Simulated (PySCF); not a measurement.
# C$_{5}$H$_{15}$NSi$_{3}$: full NMR table

| Property | Result |
| --- | --- |
| Formula | C5H15NSi3 |
| SMILES | C=C(C)[C@]1(N([SiH3])[SiH3])C[SiH2]1 |
| InChI | InChI=1S/C5H15NSi3/c1-4(2)5(3-9-5)6(7)8/h1,3,9H2,2,7-8H3/t5-/m0/s1 |
| Point group of the computed structure | C1 |
| Degrees of unsaturation | 2 |
| Carbon signals | 5 |
| Proton signals | 8 |

Molfile (atoms numbered from 1):
```
C5H15NSi3
     RDKit          3D

 24 24  0  0  0  0  0  0  0  0999 V2000
    2.0113    1.5354    0.0630 C   0  0  0  0  0  0  0  0  0  0  0  0
    1.2822    0.4717   -0.2520 C   0  0  0  0  0  0  0  0  0  0  0  0
    1.6366   -0.3896   -1.4304 C   0  0  0  0  0  0  0  0  0  0  0  0
    0.1058   -0.0105    0.5160 C   0  0  2  0  0  0  0  0  0  0  0  0
   -1.0745   -0.1509   -0.3064 N   0  0  0  0  0  0  0  0  0  0  0  0
   -1.6071    1.3495   -1.0144 Si  0  0  0  0  0  4  0  0  0  0  0  0
   -1.8784   -1.6730   -0.4570 Si  0  0  0  0  0  4  0  0  0  0  0  0
   -0.1487    0.5451    1.9276 C   0  0  0  0  0  0  0  0  0  0  0  0
    0.5332   -1.2005    1.9452 Si  0  0  0  0  0  4  0  0  0  0  0  0
    2.8709    1.8174   -0.5220 H   0  0  0  0  0  0  0  0  0  0  0  0
    1.7841    2.1764    0.8958 H   0  0  0  0  0  0  0  0  0  0  0  0
    2.4145    0.0729   -2.0326 H   0  0  0  0  0  0  0  0  0  0  0  0
    0.7601   -0.5617   -2.0516 H   0  0  0  0  0  0  0  0  0  0  0  0
    1.9915   -1.3599   -1.0810 H   0  0  0  0  0  0  0  0  0  0  0  0
   -0.7770    1.6959   -2.1740 H   0  0  0  0  0  0  0  0  0  0  0  0
   -1.4986    2.4081   -0.0098 H   0  0  0  0  0  0  0  0  0  0  0  0
   -2.9963    1.1532   -1.4181 H   0  0  0  0  0  0  0  0  0  0  0  0
   -2.7229   -1.6001   -1.6452 H   0  0  0  0  0  0  0  0  0  0  0  0
   -2.6962   -1.9680    0.7294 H   0  0  0  0  0  0  0  0  0  0  0  0
   -0.8515   -2.7104   -0.6041 H   0  0  0  0  0  0  0  0  0  0  0  0
    0.4316    1.3968    2.2498 H   0  0  0  0  0  0  0  0  0  0  0  0
   -1.2007    0.6780    2.1445 H   0  0  0  0  0  0  0  0  0  0  0  0
    1.9554   -1.3601    2.2047 H   0  0  0  0  0  0  0  0  0  0  0  0
   -0.3371   -2.2959    2.3302 H   0  0  0  0  0  0  0  0  0  0  0  0
  1  2  2  0
  2  3  1  0
  2  4  1  0
  4  5  1  6
  5  6  1  0
  5  7  1  0
  4  8  1  0
  8  9  1  0
  9  4  1  0
  1 10  1  0
  1 11  1  0
  3 12  1  0
  3 13  1  0
  3 14  1  0
  6 15  1  0
  6 16  1  0
  6 17  1  0
  7 18  1  0
  7 19  1  0
  7 20  1  0
  8 21  1  0
  8 22  1  0
  9 23  1  0
  9 24  1  0
M  END
```

PySCF 2.14.0 with density-fitted response routines calculation with GIAO PBE0/pcSseg-1 shieldings and GFN2-xTB geometry; rapidly exchanging positions averaged, a single conformation, non-relativistic Hamiltonian, no solvent.

Referencing at the same level of theory: ¹H (31.72 ppm) and ¹³C (186.93 ppm) and ²⁹Si (349.16 ppm) vs TMS; ¹⁵N (267.73 ppm) vs NH3.

| carbon | δC, type | δH (multiplicity) | HMBC from (2–3 bonds) | span of the C tensor (ppm) |
| --- | --- | --- | --- | --- |
| C1 | 114.7, CH2 | H10 5.03 (m); H11 4.95 (m) | H12/H13/H14 | 183 |
| C2 | 154.6, C | – | H10, H11, H24, H23, H12/H13/H14, H21, H22 | 236 |
| C3 | 26.2, CH3 | 2.13 (s) | H10, H11 | 47 |
| C4 | 50.9, C | – | H10, H11, H15/H16/H17/H18/H19/H20, H24, H23, H12/H13/H14, H21, H22 | 71 |
| C8 | 9.2, CH2 | H21 1.84 (m); H22 0.66 (m) | H24, H23 | 64 |

Other nuclei:
```
                  atoms  nucleus                                                environment  δ (ppm)  σ (ppm)
H15/H16/H17/H18/H19/H20       ¹H                          hydrogen on a silicon bonded to N     4.63    27.08
                    H24       ¹H  hydrogen on a silicon bonded to 2 C, in a 3-membered ring     3.59    28.13
                    H23       ¹H  hydrogen on a silicon bonded to 2 C, in a 3-membered ring     2.57    29.15
                Si6/Si7     ²⁹Si                                   silicon bonded to N, 3 H    -51.3    400.4
                    Si9     ²⁹Si           silicon bonded to 2 C, 2 H, in a 3-membered ring   -121.1    470.2
                     N5      ¹⁵N                                 nitrogen bonded to C, 2 Si     13.1    254.6
```

Carbon types of the structure: 2 × C, 2 × CH2, 1 × CH3, leaving 8 H on heteroatoms. δC 154.6: fully substituted alkene carbon; as expected for a trigonal carbon in a double bond. δC 114.7: terminal =CH2 carbon; as expected for a trigonal carbon in a double bond. δC 50.9, 9.2: three-membered-ring carbon. δC 26.2: allylic methyl carbon; a saturated carbon with 1 carbon neighbour and no heteroatom attached. δH 2.13: hydrogen on an allylic methyl carbon; allylic position.

Shifts are as computed. Against solution values, carbons near 30 ppm lie about +3 ppm off and those near 130 ppm about +5 ppm. Of 1309 compounds with measured shifts, 239 miss one by over three times the rms of a fit or turn the order of signals round; such compounds aren't used in these exercises. Experimental scales use liquid or dissolved standards, which lie at an offset from isolated NH3 (liquid NH3: subtract about 20 ppm). No couplings were computed; multiplicities are counted from neighbouring protons, with m where these are inequivalent, close in shift, in a saturated or five-membered ring or joined by F or P, and br s for small geminal =CH2 splittings.

Cost: the PBE0/pcSseg-1 NMR shielding run behind this (24 atoms in its input) took 2.1 min of wall time on one thread of Arm Neoverse N1, with a peak memory of 1.1 GiB. The host was shared with other jobs.
